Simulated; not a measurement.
Problem. All-electron atom: Pa22+ in [Xe] 4f14 5d1. All-electron calculation, scalar-relativistic Kohn-Sham, PBEsol, spin-polarised, spherical densities, finite nucleus; open shells are filled with parallel spins first (spin-orbit coupling, left out, can overturn this in heavy ions); Fermi nuclear charge, rms radius 5.6995 fm. Program: a radial shooting solver on a logarithmic mesh with Libxc functionals. Some entries of the table are withheld. Estimate them.

| orbital | occ. | eigenvalue (eV) | <r> (bohr) | r(max) (bohr) |
|---|---|---|---|---|
| 1s up | 1 | -113367.7 | 0.01388 | 0.008293 |
| 1s down | 1 | -113367.7 | 0.01388 | 0.008293 |
| 2s up | 1 | -21529.44 | 0.05828 | 0.04914 |
| 2s down | 1 | -21529.16 | 0.05828 | 0.04914 |
| 2p up | 3 | -18053.43 | 0.05412 | 0.04185 |
| 2p down | 3 | -18053.19 | 0.05412 | 0.04185 |
| 3s up | 1 | -5789.653 | 0.1503 | 0.1389 |
| 3s down | 1 | -5789.523 | 0.1503 | 0.1389 |
| 3p up | 3 | -4821.003 | 0.1542 | 0.1414 |
| 3p down | 3 | -4820.863 | 0.1542 | 0.1414 |
| 3d up | 5 | -3964.600 | 0.1401 | 0.1154 |
| 3d down | 5 | -3964.389 | 0.1401 | 0.1154 |
| 4s up | 1 | -1828.375 | 0.3249 | 0.3091 |
| 4s down | 1 | -1828.121 | 0.3249 | 0.3091 |
| 4p up | 3 | -1510.047 | 0.3489 | 0.3295 |
| 4p down | 3 | -1509.797 | 0.3488 | 0.3296 |
| 4d up | 5 | -1184.542 | 0.3610 | 0.3322 |
| 4d down | 5 | -1184.241 | 0.3610 | 0.3322 |
| 4f up | 7 | -838.2872 | (1) | 0.2881 |
| 4f down | 7 | -837.9560 | (2) | 0.2881 |
| 5s up | 1 | -754.5811 | 0.6512 | 0.6318 |
| 5s down | 1 | -753.0886 | 0.6505 | 0.6312 |
| 5p up | 3 | -647.0754 | (3) | 0.6912 |
| 5p down | 3 | -645.3566 | (4) | 0.6906 |
| 5d up | 1 | -528.4315 | 0.7826 | (5) |
| 5d down | 0 | -526.6056 | 0.7825 | (6) |

Solution. 
(1) 4f up <r> (bohr): 0.3553
(2) 4f down <r> (bohr): 0.3551
(3) 5p up <r> (bohr): 0.7124
(4) 5p down <r> (bohr): 0.7119
(5) 5d up r(max) (bohr): 0.7553
(6) 5d down r(max) (bohr): 0.7546

The calculation behind this took 0.25 s (wall time) on one thread (processor not recorded).
